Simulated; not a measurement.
`B[SiH](Cl)Br` + `C=[N][SnH3]` → `B[SiH](Br)N=C` + `[Cl][SnH3]` at 600 K and 1 bar (redistribution).

Program: an electronic-structure code. Geometries: PBE0-D4/def2-TZVP. ΔE: electronic, gas phase. CCSD(T)/CBS adds triple-zeta CCSD(T) − MP2 to the extrapolated MP2 energy (def2 sets, frozen cores). def2 core potentials past Kr. For Br, Sn outer-core shells are correlated without core-valence functions, which leaves a few kJ/mol of doubt a bond. Scalar relativity is left out up to krypton. Each species was taken in one conformer, which may not be the lowest. Close contacts that the SMILES don't draw, and that count in the energies: Br···B 2.50 Å in `B[SiH](Cl)Br`; Br···B 2.40 Å in `B[SiH](Br)N=C`.

| species | CCSD(T)/CBS energy (Eh) | H − E (kJ/mol) | S (J/(mol·K)) |
| --- | --- | --- | --- |
| `B[SiH](Cl)Br` | -3348.83268 | 136.3 | 414.9 |
| `C=[N][SnH3]` | -309.73027 | 178.2 | 379.4 |
| `B[SiH](Br)N=C` | -2982.95807 | 225.7 | 454.1 |
| `[Cl][SnH3]` | -675.62576 | 90.8 | 325.6 |

H − E and S are ideal-gas, rigid-rotor, harmonic terms from PBE0-D4/def2-TZVP, for one conformer and one mirror image of each species. 1 Eh = 2625.50 kJ/mol, R = 8.31446 J/(mol·K).

Problem. By hand: ΔE, ΔH, ΔS and ΔG.

Solution. ΔE = (-2982.95807) + (-675.62576) − (-3348.83268) − (-309.73027) = -0.02088 Eh = -54.8 kJ/mol. Δ(H − E) = 225.7 + 90.8 − 136.3 − 178.2 = 2.0, so ΔH = -52.8 kJ/mol. ΔS = 454.1 + 325.6 − 414.9 − 379.4 = -14.6 J/(mol·K). ΔG = -52.8 − 600 × (-14.6)/1000 = -44.0 kJ/mol.

Problem. By hand: the equilibrium constant, and the temperature at which ΔG would vanish if ΔH and ΔS stayed fixed.

Solution. log₁₀ K = −ΔG/(RT ln 10) = 3.8. ΔG = 0 at ΔH/ΔS = 3616 K, far beyond where these terms or the molecules hold.

The number of gas molecules stays the same, so ΔS is small and ΔH decides. A doubt of 5 kJ/mol in ΔE shifts log₁₀ K by 0.4 here. Other conformers and mirror images would add mixing entropy, several J/(mol·K) or more a flexible species. These are equilibria of isolated gas molecules and say nothing of rates. Largest T1 diagnostic: 0.014 (customary marks: 0.02 for closed shells, 0.045 for open ones).

Wall-clock times of runs on species here (5 to 10 atoms): PBE0-D4/def2-TZVP relaxation (4 runs), 5.5 to 61 s each; PBE0-D4/def2-TZVP vibrational analysis (4 runs), 15 s to 2.4 min each. They ran on 2 to 4 threads of Arm Neoverse V1 or Arm Neoverse V2 (where recorded). Some hosts were shared, and the program was a development build.
